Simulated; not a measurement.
## A basis-limit estimate, worked out

An elementary step of CH5NOSi, singlet (CH₅NOSi ([NH2][C]([O])[SiH3]) → CH₅NOSi ([NH2][C]([OH])[SiH2]); bonds formed: H1–O5; bonds broken: H1–Si2). “Start” is the structure reached by relaxing down from the saddle towards the reactants; PBE0-D4/def2-TZVP structures. The saddle:

H1  (-1.291, -0.869, -1.031)
Si2  (0.409, -0.361, -1.473)
C3  (-0.375, -0.044, 0.289)
N4  (-0.025, 0.500, 1.438)
O5  (-1.539, -0.545, 0.158)
H6  (1.702, -1.088, -1.208)
H7  (0.897, 0.983, -1.942)
H8  (0.889, 0.898, 1.552)
H9  (-0.667, 0.526, 2.217)
(Å)

Basis: def2-TZVPP and def2-QZVPP; cores frozen in the correlated methods.

Energies in eV:

| quantity | saddle | start |
| --- | --- | --- |
| Hartree–Fock, triple zeta (X = 3) | -12490.13643 | -12493.00059 |
| Hartree–Fock, quadruple zeta (X = 4) | -12490.58336 | -12493.46348 |
| MP2 correlation, X = 3 | -20.25035 | -19.71857 |
| MP2 correlation, X = 4 | -21.71252 | -21.17884 |
| CCSD(T) correlation, X = 3 | -21.95175 | -21.37666 |

Work out the barrier at the basis limit: extrapolate Hartree–Fock as E(X) = E∞ + A exp(−7.88 √X) and the MP2 correlation as E(X) = E∞ + B X^−2.97 (the exponents that Neese and Valeev fitted for def2-TZVPP and QZVPP), then add CCSD(T) − MP2 in triple zeta.

Each step is linear, so take the differences first (saddle − start): Hartree–Fock 2.86416 (X = 3) and 2.88012 (X = 4); MP2 correlation -0.53178 and -0.53368; CCSD(T) correlation -0.57509.
Two points give E∞ = E(4) + w [E(4) − E(3)], with w = 1/(exp(7.88 (2 − √3)) − 1) = 0.1377 for Hartree–Fock and w = 1/((4/3)^2.97 − 1) = 0.7407 for the correlation.
Hartree–Fock: 2.88012 + 0.1377 × 0.01596 = 2.8823 eV.
MP2 correlation: -0.53368 + 0.7407 × (-0.00190) = -0.5351 eV.
CCSD(T) − MP2: -0.57509 − (-0.53178) = -0.0433 eV.
Sum: 2.8823 + (-0.5351) + (-0.0433) = 2.3039 eV, or 53.13 kcal/mol. Plain CCSD(T) in triple zeta gives 2.2891 eV, so the larger basis shifts the result by 0.0148 eV.

The T1 diagnostic stays at or below 0.020.

Labels in which every atom is bracketed show which atoms are joined, not bond orders.

For scale, one of the runs: CCSD(T)/def2-TZVPP, 205 basis functions, launched by `dft run in.yaml --threads 4 --pin off --events-out ev --progress --plain --max-ram 9574MiB`. The run took 46 s on 4 CPU threads of an Arm Neoverse V2 (shared host), with 2.7 GiB of host memory at its peak.
